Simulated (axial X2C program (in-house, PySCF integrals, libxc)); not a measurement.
NoCN: the levels of the configuration f14 s1

Calculated with an axial X2C code built on PySCF integrals: two-component X2C with atomic mean-field Coulomb and Gaunt terms, basis No dyall-v3z, C dyall-v3z, N dyall-av3z (cores contracted in-house). Orbitals come from Hartree–Fock averaged over the configuration No f14 s1; CI then distributes these electrons over the f, s shells of No.

No–C–N held linear, bonds 2.506 and 1.160 Å (the second held) (near the minimum of the configuration average).

Lowest levels of this model:

```tsv
Ω	energy (cm⁻¹)	g∥	μ (D)	configuration
1/2	0	1.98	-7.96	100% f14 s1
```

g∥ is the magnitude of 2⟨Lz + ge Sz⟩ for the +Ω component. μ is positive if the N end is positive.

Question: From Ω and g∥ of the lowest level, whose 2⟨Lz + ge Sz⟩ is positive, find ⟨Sz⟩ and ⟨Lz⟩ (ge = 2.0023).

Answer: Ω = ⟨Lz⟩ + ⟨Sz⟩ = 1/2 and ⟨Lz⟩ + ge⟨Sz⟩ = 0.990, so ⟨Sz⟩ = 0.49 and ⟨Lz⟩ = 0.01.

Occupations of the active spinors in the lowest level by ω, shell by shell in order of energy: -7/2: 1.00; -5/2: 1.00 1.00; -3/2: 1.00 1.00; -1/2: 1.00 1.00 0.00; 1/2: 1.00 1.00 1.00; 3/2: 1.00 1.00; 5/2: 1.00 1.00; 7/2: 1.00. The leading determinant has weight 1.00 among 3.

This point took 3.9 s on 1 thread of Arm Neoverse V1, with other jobs on the host.

Dynamic correlation is missing, so gaps between terms are too wide and other configurations may lie lower; the lowest level listed is that of this model, not necessarily the ground state. At most 4 roots were kept for each Ω > 0 (twice that for Ω = 0) within 2.2 eV of the lowest, so higher up levels can be missing between those listed; levels with Ω > 0 are doubly degenerate and listed once, Ω = 0 levels singly. The molecule was held linear; bending was not examined.
